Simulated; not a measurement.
```xyz
15

B    -0.953   -0.451   -1.119
Si    0.450   -0.637    0.402
C    -0.286   -0.488    2.104
N     1.475    0.675   -0.060
Si    0.421    1.102   -1.343
H    -1.901   -0.537   -0.380
H    -0.787   -1.342   -1.904
H     1.065   -1.986    0.267
H    -0.816    0.459    2.223
H     0.498   -0.545    2.865
H    -0.990   -1.305    2.286
H     2.294    1.098    0.339
H    -0.144    2.470   -1.202
H     0.971    0.938   -2.710
H    -1.296    0.551   -1.768
```

Total charge 0; spin multiplicity 1. The bonds changed during the relaxation, so this is another structure than the one it started from.

Problem. List the PBE0/def2-TZVPP orbital energies in eV. (Estimate.)

Solution. The calculation gave: Occupied: -1803.42, -1802.93, -390.90, -277.80, -183.04, -145.61, -145.16, -100.32, -100.27, -100.24, -99.86, -99.82, -99.78, -23.85, -19.72, -17.12, -14.63, -14.16, -12.13, -11.70, -11.47, -10.82, -10.51, -9.47, -9.09, -8.98, -8.11, -7.53. Lowest empty: -0.45, 0.33, 1.01, 1.22, 1.56, 2.00, 2.11, 2.57.
